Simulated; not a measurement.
Cl$_{4}$Pd, charge -2, singlet, at a GFN2-xTB geometry (such geometries of metal compounds can be far from the true shape) (all electrons, no relativity) (a gas-phase anion, which may not be bound at this level).

Input for the program:
Input:
```yaml
crystal:
  periodic: [false, false, false]
  atoms:
    - {symbol: Pd, position_ang: [-0.00000000, -0.00000000, -0.00000000]}
    - {symbol: Cl, position_ang: [2.19013518, -0.73965983, 0.01465684]}
    - {symbol: Cl, position_ang: [0.73958819, 2.19017230, 0.01257871]}
    - {symbol: Cl, position_ang: [-2.19013518, 0.73965983, -0.01465684]}
    - {symbol: Cl, position_ang: [-0.73958819, -2.19017230, -0.01257871]}
basis:
  gaussian:
    orbitals: 3-21G.json
hamiltonian:
  xc: pbe
total_charge: -2
```
The basis file holds 3-21G in the JSON format of the Basis Set Exchange.

### Question
What does this run give for the total energy, number of basis functions?

### Answer

```
Item                              Result
-------------------------  -------------
total energy               -6748.4617 Eh
number of basis functions             91
```

A gas-phase anion may not be bound at this level; its values then depend on the basis.
